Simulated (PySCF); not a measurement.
## SMILES B(OCC)(F)[AsH2], C$_{2}$H$_{7}$AsBFO

Geometry:
```tsv
atom	x (Å)	y (Å)	z (Å)
C1	-1.955	0.665	0.626
C2	-0.937	0.353	-0.446
O3	0.380	0.450	0.081
B4	1.199	-0.601	0.221
F5	0.801	-1.821	-0.148
As6	3.009	-0.375	1.140
H7	-2.970	0.665	0.200
H8	-1.764	1.654	1.067
H9	-1.921	-0.084	1.431
H10	-1.005	1.080	-1.271
H11	-1.104	-0.651	-0.867
H12	3.343	0.913	0.406
H13	3.743	-1.261	0.145
```

Theory: GIAO B3LYP/pcSseg-1 magnetisability, rotational g tensor and spin-rotation constants, non-relativistic, gas phase (PySCF). Geometry: PBE0-D3(BJ)/def2-SVP.

The calculation is non-relativistic, which matters for the atoms heavier than Zn.

Q: How diamagnetic is it, and how anisotropic?

A: Isotropic -1272 × 10⁻³⁰ J/T², or -76.6 × 10⁻⁶ cm³/mol; principal values -1349, -1260, -1207 × 10⁻³⁰ J/T², anisotropy 124 × 10⁻³⁰ J/T² (root of half the summed squared differences of the principal values). The susceptibility is in cgs units.

Q: Split it along the inertial axes a, b, c into diamagnetic and paramagnetic parts about the centre of mass, with the quadrupole moment.

A: 
```tsv
axis	χ (10⁻⁶ cm³/mol)	diamagnetic (10⁻⁶ cm³/mol)	paramagnetic (10⁻⁶ cm³/mol)	summed x² of all electrons (Å²)	quadrupole Θ (D Å)
a	-79.7	-318.1	238.4	289.7	+6.71
b	-72.9	-1326.9	1254.0	51.9	-5.52
c	-77.1	-1449.1	1371.9	23.1	-1.18
```
Anisotropies 2χaa − χbb − χcc = -9.4 and 2χbb − χaa − χcc = +11.0 × 10⁻⁶ cm³/mol. Θ is traceless in Buckingham's convention.

Q: And the rotational g tensor?

A: 
```csv
axis,rotational constant (GHz),g,nuclear part,electronic part
a,5.1830,-0.0218,0.5587,-0.5805
b,0.9371,-0.0038,0.5483,-0.5521
c,0.8433,-0.0027,0.5408,-0.5435
```
Asymmetric top; isotopes 75As, 11B, 12C, 19F, 1H, 16O; no vibrational averaging.

Timing: the PySCF run behind this (13 atoms in its input) took 34 s on one thread of Arm Neoverse N1, with a peak memory of 0.84 GiB. The host was shared with other jobs.
